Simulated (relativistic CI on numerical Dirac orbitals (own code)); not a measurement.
Forbidden lines of Lv⁶¹⁺

These numbers are calculated, not measured: Dirac-Coulomb-Breit CI, KLI orbitals optimised for each configuration, model QED (radiative potential, 1s self-energy scaled to tabulated hydrogen-like ionisation energies up to Z = 110 and extrapolated), unscaled Slater integrals (own radial code, finite nucleus).

Configuration list (outside the closed core [Ar] 3d10): 4s²4p⁶4d¹⁰4f⁹, 4s²4p⁶4d⁹4f¹⁰, 4s²4p⁶4d⁸4f¹¹, 4s²4p⁶4d¹⁰4f⁸5s, 4s²4p⁵4d¹⁰4f¹⁰, 4s²4p⁶4d¹⁰4f⁷5s², 4s²4p⁶4d¹⁰4f⁸5p, 4s²4p⁶4d⁹4f⁸5s², 4s4p⁶4d¹⁰4f¹⁰, 4p⁶4d¹⁰4f¹¹, 4s4p⁵4d¹⁰4f¹¹, 4p⁶4d¹⁰4f⁹5s². Levels of other configurations are missing.

```
λ vac (nm)                      Lower                       Upper  Type   A (s⁻¹)        gf  Branching (%)
    21.843  4s²4p⁶4d¹⁰4f⁹ ⁴G°11/2 [3]  4s²4p⁶4d¹⁰4f⁹ ²I°13/2 [29]    M1  2.50e+05  2.50e-05           70.7
    21.907  4s²4p⁶4d¹⁰4f⁹ ⁴I°15/2 [1]  4s²4p⁶4d¹⁰4f⁹ ⁴H°13/2 [17]    M1  2.71e+05  2.73e-05           81.3
    23.786   4s²4p⁶4d¹⁰4f⁹ ⁴F°9/2 [2]   4s²4p⁶4d¹⁰4f⁹ ²H°9/2 [19]    M1  6.56e+05  5.57e-05           64.1
    24.121  4s²4p⁶4d¹⁰4f⁹ ⁴I°15/2 [1]  4s²4p⁶4d¹⁰4f⁹ ⁴K°17/2 [12]    M1  3.02e+05  4.74e-05           99.8
    24.435   4s²4p⁶4d¹⁰4f⁹ ²F°7/2 [6]   4s²4p⁶4d¹⁰4f⁹ ⁴G°9/2 [34]    M1  3.26e+05  2.92e-05           56.5
    25.027  4s²4p⁶4d¹⁰4f⁹ ⁴G°11/2 [3]   4s²4p⁶4d¹⁰4f⁹ ²H°9/2 [19]    M1  3.21e+05  3.02e-05           31.4
    25.128   4s²4p⁶4d¹⁰4f⁹ ²P°3/2 [4]   4s²4p⁶4d¹⁰4f⁹ ⁴P°3/2 [22]    M1  7.86e+05  2.97e-05           68.6
    25.269  4s²4p⁶4d¹⁰4f⁹ ⁴G°11/2 [3]  4s²4p⁶4d¹⁰4f⁹ ²I°11/2 [18]    M1  8.79e+05  1.01e-04           92.4
    25.555   4s²4p⁶4d¹⁰4f⁹ ²F°7/2 [6]   4s²4p⁶4d¹⁰4f⁹ ²G°7/2 [31]    M1  5.43e+05  4.25e-05           86.8
    26.677  4s²4p⁶4d¹⁰4f⁹ ⁴I°15/2 [1]   4s²4p⁶4d¹⁰4f⁹ ⁶H°15/2 [8]    M1  1.30e+06  2.23e-04          100.0
    27.091   4s²4p⁶4d¹⁰4f⁹ ²D°5/2 [5]   4s²4p⁶4d¹⁰4f⁹ ⁴G°7/2 [27]    M1  3.80e+05  3.35e-05           47.4
    27.243  4s²4p⁶4d¹⁰4f⁹ ⁴I°15/2 [1]   4s²4p⁶4d¹⁰4f⁹ ⁶H°13/2 [7]    M1  1.51e+06  2.34e-04           91.0
    27.288   4s²4p⁶4d¹⁰4f⁹ ⁴F°9/2 [2]   4s²4p⁶4d¹⁰4f⁹ ⁶F°9/2 [11]    M1  4.10e+05  4.57e-05           25.9
    27.779   4s²4p⁶4d¹⁰4f⁹ ⁴F°9/2 [2]   4s²4p⁶4d¹⁰4f⁹ ⁴F°7/2 [10]    M1  1.56e+06  1.44e-04           96.1
    28.087   4s²4p⁶4d¹⁰4f⁹ ²P°3/2 [4]   4s²4p⁶4d¹⁰4f⁹ ⁴D°5/2 [16]    M1  8.42e+05  5.98e-05           85.0
    28.149   4s²4p⁶4d¹⁰4f⁹ ⁴F°9/2 [2]   4s²4p⁶4d¹⁰4f⁹ ⁶F°11/2 [9]    M1  5.07e+05  7.23e-05           67.6
    28.803   4s²4p⁶4d¹⁰4f⁹ ²P°3/2 [4]   4s²4p⁶4d¹⁰4f⁹ ⁴D°1/2 [15]    M1  1.45e+06  3.61e-05          100.0
    28.933  4s²4p⁶4d¹⁰4f⁹ ⁴G°11/2 [3]   4s²4p⁶4d¹⁰4f⁹ ⁶F°9/2 [11]    M1  1.09e+06  1.36e-04           68.6
    29.903  4s²4p⁶4d¹⁰4f⁹ ⁴G°11/2 [3]   4s²4p⁶4d¹⁰4f⁹ ⁶F°11/2 [9]    M1  2.43e+05  3.90e-05           32.3
    30.056   4s²4p⁶4d¹⁰4f⁹ ²D°5/2 [5]   4s²4p⁶4d¹⁰4f⁹ ⁴G°5/2 [20]    M1  9.62e+05  7.81e-05           77.5
```

Terms are leading LS components. Brackets give the number of a level in order of energy, since labels repeat. The list gives strong lines, with weight on those to low levels, among the lowest 400 of 9660 levels, so that lines to higher ones, which can be the strongest, are missing. Levels whose partners in the same complex of configurations lie outside the list can be far off, and so can their lines. Rates are taken at the computed energies, electric ones in the length gauge.

At this charge energies of transitions that change n are usually good to better than 1 %, and those within a shell (Δn = 0) to a few per cent.

LS names give the leading component of a level, which can be under half, so a name can repeat, a term be missing and a line seem to break the LS rules.

Timing: the calculation behind this took 14 s on one thread (processor not recorded).
